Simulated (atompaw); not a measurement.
# dysprosium: PAW (atompaw) pseudisation with PBEsol, scalar-relativistic reference atom.

* Element: dysprosium
* Generator: atompaw 4.2.0.5
* Type: PAW
* Functional: PBEsol
* Relativity: scalar-relativistic
* Frozen core: [Kr] 4d10
* Valence charge: 20
* Reference configuration: 4f10 5s2 5p6 5d0 6s2 6p0
* Partial waves: 5s (bound): rc 2.35 bohr; 6s (bound): rc 2.90 bohr; 5p (bound): rc 2.00 bohr; 6p (bound, empty): rc 2.90 bohr; 5d (bound, empty): rc 2.80 bohr; 5d channel at 0.2 Ry: rc 2.90 bohr; 4f (bound): rc 0.60 bohr; 4f channel at 0.65 Ry: rc 0.60 bohr
* Local potential: troulliermartins scheme with l = 4 at 1 Ry, radius 2.50 bohr
* Core correction: smooth core density matched at 2.45 bohr
* Augmentation charge: besselshape compensation charge, radius 2.40 bohr; PAW radius 2.90 bohr; waves and projectors: custom rrkj gramschmidtortho

Does the generator finish with these settings?

Yes, a potential is produced.

Estimate the cutoffs (Ry, on a coarse ladder) from which the occupation-weighted sum of valence levels, in a spherical-Bessel basis at the reference potential, stays within 10 and 1 mRy of its value at 400 Ry.

over 300 Ry and over 300 Ry.

What does a ghost test show?

No extra level below or beside the all-electron valence levels (s, p, d, f tested).

Is the overlap operator S = 1 + Σ q|β⟩⟨β| positive definite (Bessel basis up to 400 Ry)?

Yes: its lowest eigenvalue is 0.03 (p channel).

Which valence shell sets the plane-wave cutoff?

4f: its level needs over 300 Ry to come within 1 mRy, against 21 Ry for 5p.

Cost: the atompaw run behind this took 1.8 min on one thread (processor not recorded).
